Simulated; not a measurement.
```yaml
crystal:
  periodic: [false, false, false]
  atoms:
    - {symbol: Na, position_ang: [-1.343250, 3.177833, 0.619447]}
    - {symbol: Na, position_ang: [2.135136, -2.391045, -1.419738]}
    - {symbol: Cl, position_ang: [-3.774884, -2.191420, -0.430527]}
    - {symbol: Cl, position_ang: [2.955131, 2.902464, -2.889544]}
    - {symbol: Cl, position_ang: [0.027867, -1.497832, 4.120363]}
basis:
  gaussian: {orbitals: pcseg-2, fitting: {mean_field: cc-pVTZ-jkfit}}
magnetization: {spin_polarized: true, initial_magnetization: 1}
hamiltonian: {xc: {name: revPBE}, dispersion: d3bjatm}
scf: {omitted_lower_state_checks: [starts]}
output: {forces: true}
```

```sh
$ dft run in.yaml --threads 4 --pin off --events-out ev --progress --plain --max-ram 4787MiB
```

Problem. Predict how the program answers.

Solution. The input was rejected before any iteration.
```
Functional definition: revPBE
Error: [file] the basis set cc-pVTZ-JKFIT has no functions for Na
```

Timing: the run behind this (5 atoms in its input) lasted 0.05 s of wall time on 4 threads of Arm Neoverse V1. The host was shared, and the program was a development build.
